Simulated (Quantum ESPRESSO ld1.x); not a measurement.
Md LIII, configuration [Kr] 4d10 4f3 (the NIST ground configuration).

Calculated with ld1.x of Quantum ESPRESSO 7.5: Dirac Kohn-Sham, relativistic LDA (MacDonald-Vosko exchange, VWN5 correlation), spin-unpolarised, spherical densities, point nucleus; open shells fill j = l - 1/2 first.

Energy parts (eV):
total: -921930
kinetic: 1212578
electron-nucleus: -2325126
Hartree: 200152
exchange-correlation: -9534

Orbitals (lengths in bohr, moments of r in powers of bohr; r(max) is where P^2 peaks; r(90%) holds 90 % of the orbital's charge):
orbital	occ.	eigenvalue (eV)	r(max)	<r^2>	r(90%)	<1/r>
1s1/2	2	-147555.647	0.006788	0.0001998	0.0222	147.2
2s1/2	2	-30645.149	0.04196	0.002897	0.0779	38.01
2p1/2	2	-29702.791	0.02909	0.001954	0.0669	37.75
2p3/2	4	-23638.686	0.03923	0.003107	0.0821	25.33
3s1/2	2	-9798.393	0.1189	0.01863	0.188	13.72
3p1/2	2	-9380.659	0.1094	0.01657	0.180	13.57
3p3/2	4	-7927.335	0.1291	0.02234	0.207	10.27
3d3/2	4	-7310.204	0.09835	0.01651	0.184	10.16
3d5/2	6	-7030.900	0.1034	0.01800	0.191	9.563
4s1/2	2	-4233.263	0.2568	0.07784	0.374	6.227
4p1/2	2	-4043.684	0.2513	0.07582	0.372	6.116
4p3/2	4	-3589.151	0.2844	0.09532	0.415	4.976
4d3/2	4	-3306.457	0.2681	0.08866	0.407	4.848
4d5/2	6	-3220.157	0.2767	0.09392	0.418	4.639
4f5/2	3	-2874.445	0.2226	0.07612	0.386	4.454
4f7/2	0	-2847.473	0.2260	0.07820	0.391	4.377
5s1/2	0	-2326.347	0.4733	0.2405	0.645	3.385
5p1/2	0	-2236.051	0.4743	0.2428	0.650	3.318
5p3/2	0	-2050.575	0.5214	0.2885	0.707	2.855

The highest occupied level is 4f5/2 at -2874.4 eV. For comparison, the ionisation energy in NIST's Atomic Spectra Database is 2860 eV (theoretical). In exact Kohn-Sham theory the highest level is minus the ionisation energy, but local and semilocal functionals leave it too shallow, through self-interaction and a potential that decays too fast; potentials with the right tail come closer. Summed over all electrons, <r^2> = 2.191 bohr^2, which gives a Langevin (diamagnetic) susceptibility term of -1.74 x 10^-6 cm^3/mol. The density falls to 0.001 e/bohr^3 at r = 0.83 bohr.

Run on one thread of a shared host, so times are rough (Intel(R) Xeon(R) Processor @ 2.60GHz): 0.74 s of CPU time, 0.79 s wall, 38 iterations on 2153 mesh points.

Beside tabulated values, note that spin-unpolarised runs miss the spin-polarisation part of the exchange energy of open shells.
